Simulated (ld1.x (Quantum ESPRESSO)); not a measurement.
# PBE TM dataset for Ra, scalar-relativistic all-electron reference.

Ra (Z = 88), norm-conserving Troullier–Martins (Kleinman–Bylander form), made with ld1.x (Quantum ESPRESSO) 7.5 (PBE, scalar-relativistic). Core [Xe] 4f14 5d10 6s2, reference 6p6 6d0 7s1 7p1. Waves: 7s (bound): rc 4.20 bohr; 6p (bound): rc 3.45 bohr; 6d (bound, empty): rc 3.50 bohr. Local part: the d channel. Core correction: none.

Occupied shells without a wave of their own: 7p. They enter only through the test configuration that unscreens the potential.

All-electron outer shells of the reference configuration (PBE, scalar-relativistic, ld1.x):

| shell | level (eV) | outermost node (bohr) | outermost maximum (bohr) |
| --- | --- | --- | --- |
| 5d | -70.60 | 0.46 | 0.88 |
| 6s | -36.36 | 0.86 | 1.53 |
| 6p | -17.92 | 0.98 | 1.84 |
| 7s | -4.02 | 1.99 | 4.00 |
| 6d | -2.20 | 1.22 | 2.89 |
| 7p | -1.61 | 2.54 | 5.67 |

Task: Does the generator finish with these settings?

Result: Yes, a potential is produced.

Task: Estimate the cutoffs (Ry, on a coarse ladder) from which the occupation-weighted sum of valence levels, in a spherical-Bessel basis at the reference potential, stays within 10 and 1 mRy of its value at 400 Ry.

Result: 8 Ry and 15 Ry.

Task: What does a ghost test show?

Result: Ghost state, extra bound levels that the all-electron valence spectrum of the same l lacks: s at -6.5 eV. A true bound ghost makes a file unfit for plane-wave use.

Its largest configuration-test error is -90 meV (6p6 6d0 7s0 7p0). 1 of 7 tests not solved or not reliable. Not counted: 6p6 6d0 7s1 7p0 (solver errors, printed error -2.4 eV).

The run behind this took 4.2 s of wall time on one thread (processor not recorded).
